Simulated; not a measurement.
**Abstraction of H: CH6SSn + SiH2(SiH2)Cl → CH5SSn + SiH2(SiH3)Cl**

Species: CH6SSn `C[S][SnH3]`, singlet; SiH2(SiH2)Cl, doublet; CH5SSn `C[S][SnH2]`, doublet; SiH2(SiH3)Cl, singlet. A radical takes H: the energy is the difference in strength between the Sn–H bond broken and the Si–H bond made.

Shapes, held fixed at every level: PBE0-D4/def2-TZVP. Flexible molecules stand in one conformer, not always the lowest. Programs: an electronic-structure code. The zero-point and thermal change to 298 K, harmonic and unscaled (PBE0-D4/def2-TZVP), is +3.1 kJ/mol.

| level | kind | ΔH(298 K) (kJ/mol) | less CCSD(T)/def2-TZVPP | core time (sum over the molecules) |
| --- | --- | --- | --- | --- |
| MP2/def2-SVP | perturbation theory | -60.2 | +0.2 | – |
| SPW92/def2-TZVPP | LDA | -71.0 | -10.6 | 16 s |
| PBE-D4/def2-TZVPP | GGA | -69.1 | -8.7 | 32 s |
| wB97M-V/def2-TZVPP | range-separated hybrid | -70.0 | -9.6 | 2.8 min |
| wB97X-V/def2-TZVPP | range-separated hybrid | -63.9 | -3.5 | 2.2 min |
| B2PLYP/def2-TZVPP | double hybrid | -69.3 | -8.9 | 73 s |
| CCSD/def2-SVP | coupled cluster or CI | -60.6 | -0.2 | – |
| CCSD(T)/def2-TZVPP | coupled cluster or CI | -60.4 | 0.0 | 25 min |

The highest level, CCSD(T)/def2-TZVPP, gives ΔH(298 K) = -60.4 kJ/mol; the levels span -71.0 to -60.2. The column of differences is taken from that level and isn't an error. No measured value is set beside it here. Open shells run unrestricted. For atoms past krypton def2 sets carry core potentials with scalar relativity. Outer-core shells of Sn are correlated in most correlated rows, in sets that cover them unevenly. Core time is wall time times threads, on shared x86 and Arm servers, and rough.

Time and hardware: 32 timed runs behind this (inputs of 7 to 9 atoms) took 1.2 s to 3.5 min of wall time each (median 8 s), on 2 to 4 threads of Arm Neoverse V2 (where recorded). For example: PBE-D4/def2-TZVPP single point (4 runs), 2.4 to 3.8 s each; CCSD(T)/def2-TZVPP single point (4 runs), 23 s to 3.5 min each. The times give a sense of scale, and aren't a controlled comparison. Some hosts were shared with other jobs. The program was a development build.
